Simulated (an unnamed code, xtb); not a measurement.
One start, two levels: [disiloxane]+ (intended: bonds 6 H–Si, 2 O–Si), torsions set: Si1-O2-Si3-H7 = 180 deg, H4-Si1-O2-Si3 = 180 deg.

```xyz
9

Si     0.2437     1.1433    -1.0922
O      0.0262    -0.1855    -0.1908
Si    -0.2363    -1.1639     1.0739
H      0.4503     0.6414    -2.4480
H     -0.9629     1.9591    -0.9771
H      1.4151     1.8445    -0.5722
H     -0.2188    -2.5392     0.5812
H     -1.5480    -0.7700     1.5811
H      0.8305    -0.9295     2.0443
```
Charge +1, spin multiplicity 2.

With GFN2-xTB (xtb) the first stationary point (minimum) lies 1.59 kcal/mol below the start; the intended bonds are there; point group C2v.

Question: What does PBE0/def2-TZVP, unrestricted in the unnamed code give from the same start?

Answer: The same connectivity: the first stationary point (first-order saddle, 71i cm⁻¹; Cs) lies 6.47 kcal/mol below the start; after following the imaginary mode down by a further 0.45 kcal/mol, the intended bonds are there; point group C2.
Bonds (Å): Si1–O2 1.664, Si1–H4 1.477, Si1–H5 1.525, Si1–H6 1.475, O2–Si3 1.664, Si3–H7 1.525, Si3–H8 1.477, Si3–H9 1.475; angles (°): O2–Si1–H4 108.4, O2–Si1–H5 95.5, O2–Si1–H6 110.7, H4–Si1–H5 109.8, H4–Si1–H6 118.7, H5–Si1–H6 111.2, Si1–O2–Si3 163.2, O2–Si3–H7 95.5, O2–Si3–H8 108.4, O2–Si3–H9 110.7, H7–Si3–H8 109.8, H7–Si3–H9 111.2, H8–Si3–H9 118.7. GFN2-xTB: This xTB method has no spin polarisation; the multiplicity only sets the occupations.
PBE0: Another start of this set ends 3.35 kcal/mol lower at this level (H4OSi2 + H2, closest contact Si···H 2.04 Å; Cs).
PBE0: <S²> = 0.76. Bonds are judged by distance (1.2 times the sum of covalent radii, 1.32 for bridging hydrogen, 1.5 where pieces are held stiffly; atoms across a flat four-ring of two O, N, S or halogen bridges, and doubly bridged s-block atoms, are not joined).
